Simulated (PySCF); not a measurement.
PySCF input (PW6B95/def2-TZVPD):

```python
from pyscf import gto, scf, dft

mol = gto.M(
    atom='''
    Si   -0.00000000   -0.00000000   -1.08888770
    S     0.00000000    0.00000000    0.95277674
    ''',
    basis='def2-tzvpd',
    charge=-1,
    spin=1,
    symmetry='C2v',
    verbose=4,
)

mf = dft.UKS(mol, xc='pw6b95').density_fit(auxbasis='def2-universal-jkfit')
mf.grids.level = 3
mf.conv_tol = 1e-9
mf.max_cycle = 100
mf.max_memory = 1500
mf.kernel()
if not mf.converged:
    mf = mf.newton()
    mf.kernel(mf.make_rdm1())
mf.analyze()
```

End of the output:

```
Extra cycle  E= -688.31495173703  delta_E= -1.6e-11  |g|= 2.35e-06  |ddm|= 6.85e-06
converged SCF energy = -688.31495173703  <S^2> = 0.75463355  2S+1 = 2.0046282
**** SCF Summaries ****
Total Energy =                        -688.314951737030469
Nuclear Repulsion Energy =              58.058363031527364
One-electron Energy =                -1074.238324205486151
Two-electron Energy =                  327.865009436928290
Two-electron Coulomb Energy =          375.222100802879936
DFT Exchange-Correlation Energy =      -47.357091365951639
HOMO-LUMO gap [eV] =                     1.835147215975608
Wave-function symmetry = B1
alpha occupancy for each irrep:     A1   A2   B1   B2
                                     9    0    4    3
beta  occupancy for each irrep:     A1   A2   B1   B2
                                     9    0    3    3
**** MO energy ****
alpha MO #1 (A1 #1), energy= -88.9937790652902 occ= 1
alpha MO #2 (A1 #2), energy= -66.2380219572766 occ= 1
alpha MO #3 (A1 #3), energy= -7.79796011111148 occ= 1
alpha MO #4 (B2 #1), energy= -5.73099450102348 occ= 1
alpha MO #5 (A1 #4), energy= -5.73046790688967 occ= 1
alpha MO #6 (B1 #1), energy= -5.72993077721606 occ= 1
alpha MO #7 (A1 #5), energy= -5.15980084262931 occ= 1
alpha MO #8 (B2 #2), energy= -3.49554141609803 occ= 1
alpha MO #9 (B1 #2), energy= -3.49393968760478 occ= 1
alpha MO #10 (A1 #6), energy= -3.48991384426793 occ= 1
alpha MO #11 (A1 #7), energy= -0.492373728964672 occ= 1
alpha MO #12 (A1 #8), energy= -0.237254707576728 occ= 1
alpha MO #13 (B1 #3), energy= -0.0861515019846042 occ= 1
alpha MO #14 (A1 #9), energy= -0.0806394461845343 occ= 1
alpha MO #15 (B2 #3), energy= -0.0799797083120257 occ= 1
alpha MO #16 (B1 #4), energy= 0.0460635900067032 occ= 1
alpha MO #17 (B2 #4), energy= 0.113504006846433 occ= 0
alpha MO #18 (A1 #10), energy= 0.138695222164845 occ= 0
alpha MO #19 (B2 #5), energy= 0.162960276865979 occ= 0
alpha MO #20 (B1 #5), energy= 0.163789741143338 occ= 0
alpha MO #21 (A1 #11), energy= 0.166884805228392 occ= 0
alpha MO #22 (A1 #12), energy= 0.194884597532603 occ= 0
alpha MO #23 (A2 #1), energy= 0.240123290832534 occ= 0
alpha MO #24 (A1 #13), energy= 0.240428129177168 occ= 0
alpha MO #25 (B1 #6), energy= 0.270265215531657 occ= 0
alpha MO #26 (B2 #6), energy= 0.273203637983002 occ= 0
alpha MO #27 (A1 #14), energy= 0.296824184581098 occ= 0
alpha MO #28 (A1 #15), energy= 0.316300641454873 occ= 0
alpha MO #29 (A1 #16), energy= 0.354513921391928 occ= 0
alpha MO #30 (A2 #2), energy= 0.357632860045111 occ= 0
alpha MO #31 (A1 #17), energy= 0.358447373425575 occ= 0
alpha MO #32 (B1 #7), energy= 0.365194486509786 occ= 0
alpha MO #33 (B2 #7), energy= 0.366511004944238 occ= 0
alpha MO #34 (B1 #8), energy= 0.428873201759394 occ= 0
alpha MO #35 (B2 #8), energy= 0.429379101973019 occ= 0
alpha MO #36 (A2 #3), energy= 0.500864302940743 occ= 0
alpha MO #37 (A1 #18), energy= 0.501274061674103 occ= 0
alpha MO #38 (A1 #19), energy= 0.520677365662646 occ= 0
alpha MO #39 (B1 #9), energy= 0.545575605035024 occ= 0
alpha MO #40 (B2 #9), energy= 0.546830572945442 occ= 0
alpha MO #41 (A1 #20), energy= 0.551750692811527 occ= 0
alpha MO #42 (A1 #21), energy= 0.650749425492332 occ= 0
alpha MO #43 (B2 #10), energy= 0.677031756832086 occ= 0
alpha MO #44 (B1 #10), energy= 0.680126760077293 occ= 0
alpha MO #45 (A2 #4), energy= 0.727353165670152 occ= 0
alpha MO #46 (A1 #22), energy= 0.727400235823765 occ= 0
alpha MO #47 (A1 #23), energy= 0.750121957468195 occ= 0
alpha MO #48 (B2 #11), energy= 0.782988303766427 occ= 0
alpha MO #49 (B1 #11), energy= 0.783422370156583 occ= 0
alpha MO #50 (A1 #24), energy= 0.870074103556803 occ= 0
alpha MO #51 (A1 #25), energy= 1.17228411952294 occ= 0
alpha MO #52 (B2 #12), energy= 1.19325308130763 occ= 0
alpha MO #53 (B1 #12), energy= 1.19341941835767 occ= 0
alpha MO #54 (A2 #5), energy= 1.21117475342324 occ= 0
alpha MO #55 (A1 #26), energy= 1.2115689961795 occ= 0
alpha MO #56 (B2 #13), energy= 1.25352247549922 occ= 0
alpha MO #57 (A2 #6), energy= 1.25547352458889 occ= 0
alpha MO #58 (A1 #27), energy= 1.25630248074867 occ= 0
alpha MO #59 (B1 #13), energy= 1.25634475528723 occ= 0
alpha MO #60 (A1 #28), energy= 1.33393374833506 occ= 0
alpha MO #61 (B2 #14), energy= 1.41099756999495 occ= 0
alpha MO #62 (B1 #14), energy= 1.41112514191382 occ= 0
alpha MO #63 (A1 #29), energy= 1.45813730053931 occ= 0
alpha MO #64 (B2 #15), energy= 1.52427071282123 occ= 0
alpha MO #65 (B1 #15), energy= 1.52545195096446 occ= 0
alpha MO #66 (A1 #30), energy= 1.82563425785534 occ= 0
alpha MO #67 (A2 #7), energy= 1.84149844412273 occ= 0
alpha MO #68 (A1 #31), energy= 1.8415885785841 occ= 0
alpha MO #69 (B2 #16), energy= 1.85356250013625 occ= 0
alpha MO #70 (B1 #16), energy= 1.85628447143858 occ= 0
alpha MO #71 (B2 #17), energy= 1.88780831689657 occ= 0
alpha MO #72 (B1 #17), energy= 1.8878185447027 occ= 0
alpha MO #73 (A1 #32), energy= 1.97299501712905 occ= 0
alpha MO #74 (A2 #8), energy= 1.99501578287416 occ= 0
alpha MO #75 (A1 #33), energy= 1.99509447508853 occ= 0
alpha MO #76 (B2 #18), energy= 2.13822334259933 occ= 0
alpha MO #77 (B1 #18), energy= 2.14133778274636 occ= 0
alpha MO #78 (A1 #34), energy= 2.20530405383019 occ= 0
alpha MO #79 (B2 #19), energy= 2.3909388335939 occ= 0
alpha MO #80 (B1 #19), energy= 2.39459353042627 occ= 0
alpha MO #81 (A1 #35), energy= 2.74765560950793 occ= 0
alpha MO #82 (B1 #20), energy= 6.25947175478156 occ= 0
alpha MO #83 (B2 #20), energy= 6.25991938947411 occ= 0
alpha MO #84 (A1 #36), energy= 6.5438423802201 occ= 0
alpha MO #85 (B2 #21), energy= 9.17898352315434 occ= 0
alpha MO #86 (B1 #21), energy= 9.18131097248066 occ= 0
alpha MO #87 (A1 #37), energy= 9.27306739153737 occ= 0
alpha MO #88 (A1 #38), energy= 10.4239763821148 occ= 0
alpha MO #89 (A1 #39), energy= 18.8934935647868 occ= 0
beta  MO #1 (A1 #1), energy= -88.9927468079908 occ= 1
beta  MO #2 (A1 #2), energy= -66.2354830763164 occ= 1
beta  MO #3 (A1 #3), energy= -7.79706434053093 occ= 1
beta  MO #4 (B2 #1), energy= -5.73073858918503 occ= 1
beta  MO #5 (A1 #4), energy= -5.72999181765769 occ= 1
beta  MO #6 (B1 #1), energy= -5.72618678907353 occ= 1
beta  MO #7 (A1 #5), energy= -5.1574226905106 occ= 1
beta  MO #8 (B2 #2), energy= -3.49397940868541 occ= 1
beta  MO #9 (A1 #6), energy= -3.48856807986615 occ= 1
beta  MO #10 (B1 #2), energy= -3.48517063091634 occ= 1
beta  MO #11 (A1 #7), energy= -0.486030712160769 occ= 1
beta  MO #12 (A1 #8), energy= -0.216956548781731 occ= 1
beta  MO #13 (B2 #3), energy= -0.0777961792003907 occ= 1
[...]
```
